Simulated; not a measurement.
The gradient vanishes at this geometry of Si(Me)2Cl2 (point group C2v).

```xyz
11

C      1.4530    -0.5607    -0.3815
Si     0.0435     0.6090    -0.1090
C     -1.5065    -0.1889     0.5158
Cl     0.6338     2.0468     1.2421
Cl    -0.3766     1.5583    -1.8877
H      1.1781    -1.3209    -1.1169
H      2.3300    -0.0250    -0.7492
H      1.7187    -1.0587     0.5542
H     -2.2914     0.5565     0.6561
H     -1.8623    -0.9361    -0.1978
H     -1.3203    -0.6803     1.4739
```
Charge 0, spin multiplicity 1.

Question: Minimum or saddle, according to PBE0/def2-TZVP, unrestricted as run?

Answer: Minimum. Harmonic wavenumbers (cm⁻¹): 157, 158, 167, 169, 217, 222 (the lowest ones). No other multiplicity that converged ends lower. At this point <S²> = 0.00.
